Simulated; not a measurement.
Reactions of CH₆BClSi₂, SMILES `ClB[SiH]1C[SiH2]1`.

Computed with an electronic-structure code on PBE0-D4/def2-TZVP structures; ΔE is electronic, products minus reactants. CBS: MP2 limit from def2 TZ/QZ plus the TZ coupled-cluster correction, frozen cores. This one scheme is used for every species. DFT in def2-TZVPP. B3LYP here is the variant with VWN-RPA as its local correlation; programs differ in this. def2 core potentials past Kr. For Sb, Te outer-core shells are correlated without core-valence functions, which leaves a few kJ/mol of doubt a bond. Each species was taken in one conformer, which may not be the lowest. Close contacts that the SMILES don't draw, and that count in the energies: Cl···Al 2.55 Å in `[CH3][Al]([CH3])[O]BCl`.

```
                                                                                   reaction  CCSD(T)/CBS(def2) (kJ/mol)
                             `ClB[SiH]1C[SiH2]1` + `CCNC` → `CCN(C)BCl` + `C1[SiH2][SiH2]1`                        -147
                                `ClB[SiH]1C[SiH2]1` + H₂Te → `ClB[TeH]` + `C1[SiH2][SiH2]1`                         -59
`ClB[SiH]1C[SiH2]1` + `[CH3][Al]([CH3])[OH]` → `[CH3][Al]([CH3])[O]BCl` + `C1[SiH2][SiH2]1`                        -159
                                     `ClB[SiH]1C[SiH2]1` + HCl → `Cl[SiH]1C[SiH2]1` + `BCl`                           ?
                                       `ClB[SiH]1C[SiH2]1` + CH₄ → `CB[SiH]1C[SiH2]1` + HCl                           ?
                        `ClB[SiH]1C[SiH2]1` + `[SbH3]` → `Cl[BH][SbH2]` + `C1[SiH2][SiH2]1`                          -3
```

**Question.** Fill in the missing values. (Best estimate.)

**Answer.** The program gave: `ClB[SiH]1C[SiH2]1` + HCl → `Cl[SiH]1C[SiH2]1` + `BCl`: -82.4 kJ/mol; `ClB[SiH]1C[SiH2]1` + CH₄ → `CB[SiH]1C[SiH2]1` + HCl: +66.1 kJ/mol.

Largest T1 diagnostic: 0.015, for `ClB[SiH]1C[SiH2]1`.

Wall times of runs on species here (2 to 15 atoms): PBE0-D4/def2-TZVPP single point (15 runs), 0.2 to 20 s each on 2 to 4 threads, plus one NVIDIA H100 GPU for 2 of the runs; PBE0-D4/def2-TZVP vibrational analysis (11 runs), 1.5 s to 4.7 min each on 2 to 4 threads. They ran on various AMD EPYC and Arm Neoverse processors (where recorded). Some hosts and some GPUs were shared, so the times are rough. The program was a development build.
